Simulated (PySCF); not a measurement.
**[Ra(H2O)5]2+ at several levels of theory**

Computed with PySCF 2.14.0 (density fitting, no spin-orbit coupling) at the geometry relaxed with PBE0:

```xyz
16
[Ra(H2O)5]2+ (singlet)
Ra    0.0105    0.0000    0.0000
O     0.0356    0.0275    2.8043
H    -0.4129    0.6351    3.4113
H     0.4568   -0.6124    3.3969
O     0.0356   -0.0275   -2.8043
H    -0.4129   -0.6351   -3.4113
H     0.4568    0.6124   -3.3969
O     2.7918    0.0000    0.0000
H     3.3916   -0.4336   -0.6255
H     3.3916    0.4336    0.6255
O    -1.4235    2.3866   -0.0283
H    -1.1140    3.2843    0.1650
H    -2.3447    2.5198   -0.2990
O    -1.4235   -2.3866    0.0283
H    -2.3447   -2.5198    0.2990
H    -1.1140   -3.2843   -0.1650
```

```json
{"level": "PBE0", "basis": "Ra CRENBL with ECP78, O def2-SVP, H def2-SVP", "state": "singlet", "HOMO (eV)": "-16.92", "gap (eV)": "9.22", "charge on Ra1 (e)": "1.32", "dipole about the centre of mass (D)": "0.15", "largest force component (eV/Å)": "0.01"}
{"level": "revPBE", "basis": "the same", "state": "singlet", "HOMO (eV)": "-14.94", "gap (eV)": "6.52", "charge on Ra1 (e)": "1.23", "dipole about the centre of mass (D)": "0.14", "largest force component (eV/Å)": "0.56"}
{"level": "r2SCAN", "basis": "the same", "state": "singlet", "HOMO (eV)": "-15.44", "gap (eV)": "7.75", "charge on Ra1 (e)": "1.32", "dipole about the centre of mass (D)": "0.15", "largest force component (eV/Å)": "0.17"}
{"level": "PBE", "basis": "the same", "state": "singlet", "HOMO (eV)": "-14.97", "gap (eV)": "6.52", "charge on Ra1 (e)": "1.20", "dipole about the centre of mass (D)": "0.14", "largest force component (eV/Å)": "0.64"}
{"level": "TPSS", "basis": "the same", "state": "singlet", "HOMO (eV)": "-15.10", "gap (eV)": "6.88", "charge on Ra1 (e)": "1.26", "dipole about the centre of mass (D)": "0.14", "largest force component (eV/Å)": "0.55"}
```

Charges are Mulliken's, which hang on the basis. The relaxation used the grid (50, 194), these runs (75, 302) or, all-electron (x2c bases, spin-free X2C Hamiltonian), (99, 590).

Question: What does PBE0 with Ra CRENBL with ECP78, O def2-TZVP, H def2-TZVP give here?

Answer: state singlet, HOMO (eV) -17.15, gap (eV) 9.30, charge on Ra1 (e) 1.69, dipole about the centre of mass (D) 0.16, largest force component (eV/Å) 0.42. Time: 29 s on 4 threads of AMD EPYC 7R43 64-Core Processor (Zen 3), with other jobs on the host, from free ions and atoms.

In the first row's basis the gap widens with exact exchange: 6.5 to 7.8 eV for PBE, revPBE, TPSS, r2SCAN (none); 9.2 eV for PBE0 (a fixed share).
